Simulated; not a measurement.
Computed with an electronic-structure code on PBE0-D4/def2-TZVP structures; ΔE is electronic, products minus reactants. CBS: MP2 limit from def2 TZ/QZ plus the TZ coupled-cluster correction, frozen cores. Functionals use def2-TZVPP. B3LYP here is the variant with VWN-RPA as its local correlation; programs differ in this. For Br, Ge outer-core shells are correlated without core-valence functions, which leaves a few kJ/mol of doubt a bond. Scalar relativity is left out up to krypton. One conformer a species, not always the lowest.

Consider the redistribution: `[AlH2][O][SiH2]Br` + `B[CH](C)[GeH3]` → `C[CH]([AlH2])[GeH3]` + `BO[SiH2]Br`.

`[AlH2][O][SiH2]Br`:

Cartesian coordinates in Å:
```
Al -1.361 0.355 1.256
O -0.345 -0.100 -0.018
Si 0.867 -0.363 -1.042
Br 2.728 0.575 -0.257
H -2.116 1.734 1.130
H -1.512 -0.650 2.462
H 0.596 0.260 -2.356
H 1.143 -1.811 -1.177
```

`B[CH](C)[GeH3]`:

Z-matrix (Å, degrees):
```
Ge
C 1 2.027
B 1 2.556 2 36.5
H 1 1.541 2 112.8 3 -22.7
H 1 1.536 2 105.9 3 -141.1
H 1 1.534 2 109.7 3 98.8
C 2 1.520 1 110.9 3 123.9
H 2 1.093 1 101.1 3 -116.1
H 3 1.200 1 99.9 2 120.9
H 3 1.200 1 112.2 2 -112.0
H 7 1.093 2 113.0 1 57.3
H 7 1.093 2 111.2 1 -64.1
H 7 1.094 2 110.1 1 177.4
```

`C[CH]([AlH2])[GeH3]`:

Z-matrix (Å, degrees):
```
C
C 1 1.533
H 1 1.094 2 111.8
H 1 1.095 2 112.4 3 -120.4
H 1 1.094 2 111.5 3 119.3
Al 2 1.953 1 115.4 3 -61.8
Ge 2 1.967 1 110.3 3 174.6
H 2 1.098 1 110.7 3 60.6
H 6 1.590 2 119.6 1 -17.4
H 6 1.589 2 119.9 1 164.0
H 7 1.540 2 111.4 1 -170.7
H 7 1.545 2 110.3 1 69.2
H 7 1.542 2 109.9 1 -49.5
```

`BO[SiH2]Br`:

```xyz
8

B    -1.465    0.498   -0.366
O    -0.614   -0.481    0.019
Si    0.981   -0.417    0.424
Br    2.203   -0.953   -1.336
H    -1.082    1.637   -0.422
H    -2.590    0.188   -0.633
H     1.352    0.953    0.841
H     1.215   -1.425    1.474
```

**Question.** Is it downhill or uphill in electronic energy at CCSD(T)/CBS, and by how much? (Estimate.)

**Answer.** Computed: Uphill: ΔE = +58.8 kJ/mol.

**Question.** What do these levels give: PBE-D4, r2SCAN-D4, B3LYP-D4, B2PLYP, PBE, r2SCAN, PBE0, B3LYP, SCS-MP2/def2-TZVPP, CCSD(T)/def2-TZVPP, HF/def2-QZVPP, CCSD/CBS(def2)? (Best estimate.)

**Answer.** Computed: PBE-D4 54.5, r2SCAN-D4 61.7, B3LYP-D4 57.6, B2PLYP 59.3, PBE 54.8, r2SCAN 61.9, PBE0 56.7, B3LYP 57.9, SCS-MP2/def2-TZVPP 59.8, CCSD(T)/def2-TZVPP 58.2, HF/def2-QZVPP 57.7, CCSD/CBS(def2) 59.5 kJ/mol.

Largest T1 diagnostic among the species: 0.011.

Wall times of runs on species here (8 to 13 atoms): PBE-D4/def2-TZVPP single point (4 runs), 1.9 to 3.1 s each; PBE0-D4/def2-TZVPP single point (4 runs), 2.3 to 3.8 s each; r2SCAN-D4/def2-TZVPP single point (4 runs), 3 to 6.5 s each; MP2/def2-QZVPP single point (4 runs), 14 to 34 s each; PBE0-D4/def2-TZVP vibrational analysis, 89 s; CCSD(T)/def2-TZVPP single point (4 runs), 33 s to 4.3 min each. They ran on 4 threads of various Arm Neoverse and Intel Xeon processors. The hosts were shared, so the times are rough. The program was a development build.
